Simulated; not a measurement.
Results of a calculation; reference values are marked as such.
Cf II, 97 electrons, occupied as [Rn] 5f10 6d0.5 7p0.5 (fractional occupations, a model configuration).

Level of theory: Dirac Kohn-Sham, PBE, spin-unpolarised, spherical densities, point nucleus; open shells fill j = l - 1/2 first (a radial shooting solver on a logarithmic mesh with Libxc functionals).

Energy parts (eV):
part                       energy
total                  -900939.60
kinetic                1150927.27
electron-nucleus      -2369433.70
Hartree                 332253.51
exchange-correlation    -14686.68

Orbitals (lengths in bohr, moments of r in powers of bohr; r(max) is where P^2 peaks):
| orbital | occ. | eigenvalue (eV) | r(max) | small-component weight |
|---|---|---|---|---|
| 1s1/2 | 2 | -135459.8 | 0.007182 | 1.49e-01 |
| 2s1/2 | 2 | -25927.21 | 0.04389 | 3.55e-02 |
| 2p1/2 | 2 | -25036.80 | 0.03074 | 3.56e-02 |
| 2p3/2 | 4 | -19763.44 | 0.04050 | 2.92e-02 |
| 3s1/2 | 2 | -6677.610 | 0.1244 | 1.23e-02 |
| 3p1/2 | 2 | -6275.464 | 0.1147 | 1.22e-02 |
| 3p3/2 | 4 | -5040.079 | 0.1340 | 1.03e-02 |
| 3d3/2 | 4 | -4424.921 | 0.1025 | 1.02e-02 |
| 3d5/2 | 6 | -4184.346 | 0.1075 | 9.79e-03 |
| 4s1/2 | 2 | -1766.201 | 0.2761 | 4.56e-03 |
| 4p1/2 | 2 | -1582.175 | 0.2716 | 4.45e-03 |
| 4p3/2 | 4 | -1249.930 | 0.3081 | 3.73e-03 |
| 4d3/2 | 4 | -963.9117 | 0.2949 | 3.52e-03 |
| 4d5/2 | 6 | -904.3903 | 0.3050 | 3.35e-03 |
| 4f5/2 | 6 | -527.5937 | 0.2557 | 3.01e-03 |
| 4f7/2 | 8 | -511.2829 | 0.2600 | 2.94e-03 |
| 5s1/2 | 2 | -406.5049 | 0.5643 | 1.56e-03 |
| 5p1/2 | 2 | -331.8912 | 0.5772 | 1.45e-03 |
| 5p3/2 | 4 | -247.5429 | 0.6505 | 1.18e-03 |
| 5d3/2 | 4 | -139.5421 | 0.6917 | 9.72e-04 |
| 5d5/2 | 6 | -127.0361 | 0.7149 | 9.13e-04 |
| 6s1/2 | 2 | -62.4265 | 1.189 | 3.73e-04 |
| 6p1/2 | 2 | -40.6377 | 1.293 | 2.94e-04 |
| 6p3/2 | 4 | -27.7679 | 1.510 | 2.05e-04 |
| 5f5/2 | 6 | -11.2121 | 0.8643 | 4.57e-04 |
| 5f7/2 | 4 | -9.6050 | 0.8829 | 4.30e-04 |
| 6d3/2 | 0.5 | -6.8583 | 2.187 | 6.73e-05 |
| 6d5/2 | 0 | -6.2782 | 2.341 | 5.73e-05 |
| 7p1/2 | 0.5 | -6.0301 | 3.895 | 2.71e-05 |
| 7p3/2 | 0 | -5.0243 | 4.601 | 2.08e-05 |

The highest occupied level is 7p1/2 at -6.030 eV. The configuration is held as typed, so some empty levels lie below it. The density falls to 0.001 e/bohr^3 at r = 4.35 bohr.

The run behind this needed 0.29 s on one thread (processor not recorded).
